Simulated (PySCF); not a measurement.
Input for PySCF:
```python
from pyscf import gto, scf, dft

mol = gto.M(
    atom='''
S     0.24202399    1.66247098   -1.29401617
Ge   -0.05805265    0.05008548    0.05468558
S     1.89115224   -0.73554573    0.75460589
Cl   -1.00082755   -1.72599401   -1.10470996
Cl   -1.43792594    0.46608745    1.66786689
H     0.88588670    2.45373641   -0.61762333
H     2.63863596   -0.78687643   -0.52941434
''',
    basis='sto-3g',
    verbose=4,
)

mf = dft.RKS(mol)
mf.xc = 'pbe'
mf.kernel()
g = mf.nuc_grad_method()
grad = g.kernel()
```

What does this run give for the HOMO-LUMO gap, HOMO energy, number of basis functions, Mulliken (on the basis functions themselves) charges in atom order, dipole moment, total energy?


```
Property                                                                                                                         Value
------------------------------------------------------------------  ------------------------------------------------------------------
HOMO-LUMO gap                                                                                                                  3.60 eV
HOMO energy                                                                                                                   -3.31 eV
number of basis functions                                                                                                           56
Mulliken (on the basis functions themselves) charges in atom order  S1 0.01, Ge2 0.48, S3 0.03, Cl4 -0.30, Cl5 -0.26, H6 0.02, H7 0.02
dipole moment                                                                                                                   4.31 D
total energy                                                                                                             -3751.1339 Eh
```
